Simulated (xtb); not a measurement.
xtb was given this input, a single point on the benzene radical cation at a fixed geometry whose ring is twisted out of plane (the real cation is planar):
```
$ xtb mol.xyz --gfn 1 --chrg 1 --uhf 1 --gbsa water --json

# file mol.xyz
12

C     -0.76596115     1.13457554     0.04321457
C     -1.36282008    -0.12550981    -0.05286156
C     -0.61165995    -1.29037458     0.00180888
C      0.76596115    -1.13457554    -0.04321457
C      1.36282008     0.12550981     0.05286156
C      0.61165995     1.29037458    -0.00180888
H     -1.38048513     2.00817218     0.23976822
H     -2.42662031    -0.20356231    -0.25702087
H     -1.07254586    -2.26329428    -0.06190391
H      1.38048513    -2.00817218    -0.23976822
H      2.42662031     0.20356231     0.25702087
H      1.07254586     2.26329428     0.06190391
```

Task: What are the computed Mulliken charges in atom order (GFN1-xTB with GBSA(water) (xtb))?

Result: C1 0.07, C2 0.07, C3 0.01, C4 0.07, C5 0.07, C6 0.01, H7 0.13, H8 0.13, H9 0.11, H10 0.13, H11 0.13, H12 0.11

Task: What total energy does GFN1-xTB with GBSA(water) give?

Result: -15.4247 Eh
